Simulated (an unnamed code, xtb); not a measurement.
**C4H8ClGeN: 3 structures ranked**

3 gas-phase structures of C4H8ClGeN, from a drawn sample of its isomers (lower ones may exist). Each was relaxed with GFN2-xTB; where two conformers were screened, the lower at r2SCAN-D4/def2-SVP//GFN2-xTB is listed:

A. `[NH2][Ge@@H]1[CH2]C=C(Cl)[CH2]1`, a singlet
B. `CC#[C][Ge@]([CH3])([NH2])[Cl]`, a singlet
C. `N#CCC[CH2][GeH2][Cl]`, a singlet

Estimate their order in r2SCAN-D4/def2-SVP//GFN2-xTB energy at these geometries, lowest first.

Calculated order at r2SCAN-D4/def2-SVP//GFN2-xTB: C (0.0), B (5.3), A (13.6) kcal/mol.

Energies above the lowest of each column, in kcal/mol; the last columns are at r2SCAN-D4/def2-SVP geometries:

```json
{"structure": "C", "GFN2-xTB": "0.0", "HF/STO-3G": "0.0", "r2SCAN-D4/def2-SVP//GFN2-xTB": "0.0", "r2SCAN-D4/def2-SVP": "0.0", "CCSD(T)/def2-SVP + ΔMP2/def2-TZVPP": "0.0"}
{"structure": "B", "GFN2-xTB": "13.9", "HF/STO-3G": "15.9", "r2SCAN-D4/def2-SVP//GFN2-xTB": "5.3", "r2SCAN-D4/def2-SVP": "5.8", "CCSD(T)/def2-SVP + ΔMP2/def2-TZVPP": "1.3"}
{"structure": "A", "GFN2-xTB": "21.3", "HF/STO-3G": "28.6", "r2SCAN-D4/def2-SVP//GFN2-xTB": "13.6", "r2SCAN-D4/def2-SVP": "15.0", "CCSD(T)/def2-SVP + ΔMP2/def2-TZVPP": "15.7"}
```

Every level run on C puts it lowest or level with the lowest. Flexible structures stand in one conformer each, not always the lowest. B keeps a small imaginary mode. The ΔMP2 step shifts differences by up to 10.1 kcal/mol, which makes them less sure. ΔMP2 is the change of the MP2 energy from the smaller to the larger basis.

Programs: unnamed code, xtb 6.7.1.

Wall time of the runs with 15 atoms in the input: unnamed code (15 runs), 0.3 to 60 s each. They ran on 4 threads of Arm Neoverse V1. The hosts were shared, and the unnamed code was a development build.
